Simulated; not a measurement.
Harmonic frequencies (cm⁻¹) at PBE0-D4/def2-TZVP from the program: 58, 120, 130, 143, 164, 175, 200, 225, 372, 515, 603, 649, 667, 722, 850, 886, 1559, 2705, 3553, 3656, 3891.

Each molecule was computed in one conformer, which needn't be the lowest.

(1) Which molecule is it?
A. `[CH3][AlH][SnH3]`
B. `B1C=CC1`
C. `FC[SiH2]Br`
D. `[NH2][Sn]([OH])([F])[SH]`

## Answers

(1) D.

Wall times of runs on species here: PBE0-D4/def2-TZVP vibrational analysis (4 runs), 93 s to 2.6 min each. They ran on 2 to 4 threads of Arm Neoverse V1 or Arm Neoverse V2. Shared hosts; development build.
